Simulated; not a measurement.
Values are calculated unless marked as measured or tabulated.
Q: All-electron atom: the berkelium ion Bk2+ in [Rn] 5f9. Level of theory: scalar-relativistic Kohn-Sham, r2SCAN, spin-polarised, spherical densities, finite nucleus; open shells are filled with parallel spins first (spin-orbit coupling, left out, can overturn this in heavy ions); meta-GGA in the generalised Kohn-Sham scheme; Fermi nuclear charge, rms radius 5.82 fm (estimated from 0.836 A^(1/3) + 0.57 fm) (a radial shooting solver on a logarithmic mesh with Libxc functionals). Some entries of the table are withheld. Estimate them.

orbital  occ.  eigenvalue (hartree)  r(max) (bohr)
1s down     1             -4858.826       0.007358
1s up       1             -4858.826       0.007358
2s down     1             -929.2085        0.04442
2s up       1             -929.2084        0.04442
2p up       3             -757.0941        0.03857
2p down     3             -757.0940        0.03857
3s up       1             -239.5192         0.1261
3s down     1             -239.4872         0.1261
3p up       3             -192.1849         0.1302
3p down     3             -192.1511         0.1302
3d up       5             -154.2521         0.1069
3d down     5             -154.2263         0.1069
4s up       1             -63.55870         0.2802
4s down     1             -63.54410         0.2802
4p up       3             -48.07970         0.3018
4p down     3             -48.07082         0.3018
4d up       5             -33.56738         0.3045
4d down     5             -33.55600         0.3045
4f up       7             -18.64315         0.2624
4f down     7             -18.61729         0.2625
5s up       1             -14.86137         0.5762
5s down     1             -14.77316         0.5750
5p up       3              -9.99712         0.6421
5p down     3              -9.87362         0.6404
5d up       5                   (1)         0.7183
5d down     5                   (2)         0.7160
6s up       1              -2.60546          1.215
6s down     1              -2.48650          1.222
6p up       3              -1.44779          1.465
6p down     3              -1.37075          1.482
5f up       7              -0.69471         0.8951
5f down     2              -0.55618         0.8968

A: 
(1) 5d up eigenvalue (hartree): -5.11797
(2) 5d down eigenvalue (hartree): -4.96832

Timing: the run behind this took 0.25 s of wall time on one thread (processor not recorded).
